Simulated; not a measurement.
Cu(NCMe)(SH) (C₂H₄CuNS), relaxed as a singlet with RKS PBE-D4/def2-SVP, starting from the GFN2-xTB geometry. Force threshold 0.02 eV/Å.

Start:

```xyz
9

Cu   -1.576    0.485    1.221
N    -0.248    0.023    0.203
C     0.619   -0.331   -0.472
C     1.691   -0.759   -1.306
H     1.678   -1.846   -1.386
H     2.642   -0.442   -0.877
H     1.582   -0.324   -2.300
S    -3.239    0.938    2.497
H    -3.150    2.255    2.420
```

```
step  energy (eV)  largest force component (eV/Å)  SCF passes
   1  -59078.2530                           1.553          21
   2  -59078.3724                           1.057          22
   3  -59078.4016                           0.396          24
   4  -59078.4049                           0.033          23
   5  -59078.4052                           0.042          22
   6  -59078.4055                           0.022          24
   7  -59078.4056                           0.005          23
```

Force components are those of the run's own axes.

End:

```xyz
9

Cu   -1.669    0.452    1.294
N    -0.278   -0.035    0.219
C     0.616   -0.354   -0.472
C     1.718   -0.754   -1.326
H     1.736   -1.858   -1.432
H     2.686   -0.427   -0.894
H     1.612   -0.306   -2.334
S    -3.314    0.972    2.564
H    -3.106    2.310    2.381
```

By distances, no bond broke or formed. The bond that changes most is Cu1–N2, from 1.74 to 1.82 Å (atoms count from 1).

No frequencies were taken in this run, so the end may be a saddle point.

It took 7 s on 4 threads of Arm Neoverse V2 on a shared host.
